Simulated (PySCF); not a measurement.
# A survey of ¹⁷O NMR shifts

- structure optimised with GFN2-xTB
- NMR shieldings at PBE0/pcSseg-1/GIAO
- run in PySCF
- fast rotation and ring inversion assumed for equivalent nuclei, no relativistic terms, in vacuum, single conformer

Shieldings were converted by a linear fit to measured shifts: ¹⁷O: δ = 266.70 − 0.911σ (rms 10.7 ppm, 155 shifts, 12.2 ppm with the 3 outliers that the fit left out vs liquid water, solution or neat liquid). A few per cent of atoms miss by over 2 rms, more outside the fitted compound classes.

**Question.** Give the ¹⁷O shifts of `CO[SiH2]OC[C@H](F)[SiH3]`, `O=C(O)[C@@H]1CO1`, `COC(=O)[C@H]1CCCC(=O)C1`, `C[C@@]1(OC=O)C[C@@H]2CC[C@H]1O2`, `O=C1OCC=C1OC(F)F`.

**Answer.** 
```tsv
compound	environment	δ (ppm)
[CH3:1][O:2][SiH2:3][O:4][CH2:5][C@H:6]([F:7])[SiH3:8]	O4: oxygen bonded to C, Si	-6.6
[CH3:1][O:2][SiH2:3][O:4][CH2:5][C@H:6]([F:7])[SiH3:8]	O2: oxygen bonded to C, Si	-33.0
[O:1]=[C:2]([OH:3])[C@@H:4]1[CH2:5][O:6]1	O1: carbonyl oxygen	373.5
[O:1]=[C:2]([OH:3])[C@@H:4]1[CH2:5][O:6]1	O3: acid hydroxyl oxygen	138.2
[O:1]=[C:2]([OH:3])[C@@H:4]1[CH2:5][O:6]1	O6: ether oxygen	-7.8
[CH3:1][O:2][C:3](=[O:4])[C@H:5]1[CH2:6][CH2:7][CH2:8][C:9](=[O:10])[CH2:11]1	O10: ketone oxygen	585.5
[CH3:1][O:2][C:3](=[O:4])[C@H:5]1[CH2:6][CH2:7][CH2:8][C:9](=[O:10])[CH2:11]1	O4: ester carbonyl oxygen	340.1
[CH3:1][O:2][C:3](=[O:4])[C@H:5]1[CH2:6][CH2:7][CH2:8][C:9](=[O:10])[CH2:11]1	O2: ester alkoxy oxygen	137.8
[CH3:1][C@@:2]1([O:3][CH:4]=[O:5])[CH2:6][C@@H:7]2[CH2:8][CH2:9][C@H:10]1[O:11]2	O5: ester carbonyl oxygen	372.1
[CH3:1][C@@:2]1([O:3][CH:4]=[O:5])[CH2:6][C@@H:7]2[CH2:8][CH2:9][C@H:10]1[O:11]2	O3: ester alkoxy oxygen	186.0
[CH3:1][C@@:2]1([O:3][CH:4]=[O:5])[CH2:6][C@@H:7]2[CH2:8][CH2:9][C@H:10]1[O:11]2	O11: ether oxygen	59.6
[O:1]=[C:2]1[O:3][CH2:4][CH:5]=[C:6]1[O:7][CH:8]([F:9])[F:10]	O1: ester carbonyl oxygen	334.6
[O:1]=[C:2]1[O:3][CH2:4][CH:5]=[C:6]1[O:7][CH:8]([F:9])[F:10]	O3: ester alkoxy oxygen	155.3
[O:1]=[C:2]1[O:3][CH2:4][CH:5]=[C:6]1[O:7][CH:8]([F:9])[F:10]	O7: ether oxygen	110.4
```

**Question.** Match the shifts 747.0, 100.2, -27.2 ppm to `C=C(OCF)C(F)(F)F`, `C#C[C@@H]1C(=O)[SiH2][C@@]1(C)C#N`, `C=CN([SiH2]O[SiH3])C(C)C`.

**Answer.** 747.0: C#C[C@@H]1C(=O)[SiH2][C@@]1(C)C#N (carbonyl oxygen); 100.2: C=C(OCF)C(F)(F)F (ether oxygen); -27.2: C=CN([SiH2]O[SiH3])C(C)C (oxygen bonded to 2 Si).

In solution the two oxygens of a carboxylic acid give one averaged line by proton exchange, and hydrogen bonding shields acid and N–H amide carbonyl oxygens by tens of ppm; neither is in these numbers.

Time and hardware: 8 timed runs behind this (PBE0/pcSseg-1 NMR shielding; inputs of 10 to 24 atoms) needed 20 to 95 s of wall time each (median 60 s), on one thread of various Arm Neoverse and Intel Xeon processors (where recorded). Some hosts were shared with other jobs.
